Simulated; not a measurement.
Results at the PBE0-D4/def2-TZVP geometry: HOMO–LUMO gap (PBE/def2-TZVPP) 4.62 eV; HOMO–LUMO gap (PBE0/def2-TZVPP) 7.01 eV; HOMO–LUMO gap (ωB97M-V/def2-TZVPP) 11.40 eV.

Each molecule was computed in one conformer, which needn't be the lowest.

Which molecule gave them?
A. `C[Si](C)(C)N`
B. `N[Si](O)(F)F`
C. `C=C[SiH](N)CC`
D. `C=C[SiH](O)O`

C. The others give `C=C[SiH](O)O`: 5.32, 7.47, 11.76; `C[Si](C)(C)N`: 5.58, 7.76, 11.47; `N[Si](O)(F)F`: 6.36, 8.80, 12.67.

Wall times of runs on species here: PBE0-D4/def2-TZVP vibrational analysis (3 runs), 1.7 to 2.5 min each. They ran on 2 to 8 threads of Arm Neoverse V2 (where recorded). Some shared hosts; development build.
